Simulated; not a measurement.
`[CH3][SnH]([F])[SiH3]` + HI → `[CH3][SnH]([F])[I]` + SiH₄ at 700 K and 1 bar (cleavage of the Sn–Si bond).

Calculated with an electronic-structure code (gas phase, PBE0-D4/def2-TZVP geometries, no zero-point term in ΔE). CCSD(T)/CBS is the MP2 limit (def2-TZVPP, def2-QZVPP) plus CCSD(T) − MP2 in def2-TZVPP, frozen cores. This one scheme is used for every species. def2 core potentials past Kr. For I, Sn outer-core shells are correlated without core-valence functions, which leaves a few kJ/mol of doubt a bond.

| species | CCSD(T)/CBS energy (Eh) | H − E (kJ/mol) | S (J/(mol·K)) |
| --- | --- | --- | --- |
| `[CH3][SnH]([F])[SiH3]` | -645.19223 | 270.2 | 519.7 |
| HI | -298.03592 | 34.6 | 231.7 |
| `[CH3][SnH]([F])[I]` | -651.80248 | 189.0 | 476.5 |
| SiH₄ | -291.46306 | 115.5 | 252.9 |

H − E and S are ideal-gas, rigid-rotor, harmonic terms from PBE0-D4/def2-TZVP, for one conformer and one mirror image of each species. 1 Eh = 2625.50 kJ/mol, R = 8.31446 J/(mol·K).

Q: By hand: ΔE, ΔH, ΔS and ΔG.

A: ΔE = (-651.80248) + (-291.46306) − (-645.19223) − (-298.03592) = -0.03739 Eh = -98.2 kJ/mol. Δ(H − E) = 189.0 + 115.5 − 270.2 − 34.6 = -0.3, so ΔH = -98.5 kJ/mol. ΔS = 476.5 + 252.9 − 519.7 − 231.7 = -22.0 J/(mol·K). ΔG = -98.5 − 700 × (-22.0)/1000 = -83.1 kJ/mol.

Q: By hand: the equilibrium constant, and the temperature at which ΔG would vanish if ΔH and ΔS stayed fixed.

A: log₁₀ K = −ΔG/(RT ln 10) = 6.2. ΔG = 0 at ΔH/ΔS = 4477 K, far beyond where these terms or the molecules hold.

ΔH outweighs TΔS. A doubt of 5 kJ/mol in ΔE shifts log₁₀ K by 0.4 here. Other conformers and mirror images would add mixing entropy, several J/(mol·K) or more a flexible species. These are equilibria of isolated gas molecules and say nothing of rates. Largest T1 diagnostic: 0.013 (customary marks: 0.02 for closed shells, 0.045 for open ones).

Wall times of runs on species here (2 to 11 atoms): PBE0-D4/def2-TZVPP single point (4 runs), 0.35 to 3.1 s each on 2 to 4 threads; PBE0-D4/def2-TZVP relaxation (4 runs), 2 to 41 s each on 2 to 4 threads; MP2/def2-QZVPP single point (2 runs), 11 to 16 s each on 4 threads; CCSD(T)/def2-TZVPP single point (4 runs), 0.8 s to 2.6 min each on 2 to 4 threads. They ran on AMD EPYC 7B13 or Intel Xeon Platinum 8488C (where recorded). Some hosts were shared, so the times are rough. The program was a development build.
